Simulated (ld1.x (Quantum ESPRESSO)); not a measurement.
## actinium (Ac): TM pseudisation with revPBE, scalar-relativistic reference atom.

ld1.x (Quantum ESPRESSO) 7.5 input, shortened:

```
&input
   title='Ac', zed=89., rel=1, dft='REVPBE', iswitch=3,
   config='[Rn] 5f-2 6d1 7s2 7p0'
 /
 &inputp
   pseudotype=2, tm=.true., lloc=2,
   nlcc=.false.
 /
4
6S  1  0   2.00   0.00  1.62  1.62  0.0
6P  2  1   6.00   0.00  2.90  2.90  0.0
5F  4  3  -2.00  -0.15  2.84  2.84  0.0
6D  3  2   1.00   0.00  3.48  3.48  0.0
 &test
   configts(1)='6s2 6p6 6d1 7s2 7p0'
 /
```

Occupied shells without a wave of their own: 7s. They enter only through the test configuration that unscreens the potential.

Poles of the logarithmic derivatives, all-electron (AE) and pseudo (PS). s: poles at -3.0, 1.0 (AE) and -3.0, 0.2, 2.2 (PS) Ry. p: poles at -1.4, 2.2 (AE) and -1.4, 1.9 (PS) Ry. d: poles at 0.3, 4.0 (AE) and 0.3, 3.6 (PS) Ry. f: poles at 0.1, 2.5 (AE) and 0.1, 3.0 (PS) Ry. Test radius 3.78 bohr.

* Cutoffs needed: 40 Ry and 80 Ry (the cutoffs (Ry, on a coarse ladder) from which the occupation-weighted sum of valence levels, in a spherical-Bessel basis at the reference potential, stays within 10 and 1 mRy of its value at 400 Ry)
* Ghost test: no extra level below or beside the all-electron valence levels (s, p, f, d tested) (spherical-Bessel basis up to 400 Ry, 20 bohr box)
* Largest excitation error: -4651 meV (all-electron minus pseudo) for 6s2 6p6 6d0 7s0 7p0, out of 7 test configurations

Timing: the run behind this took 2.6 s of wall time on one thread (processor not recorded).
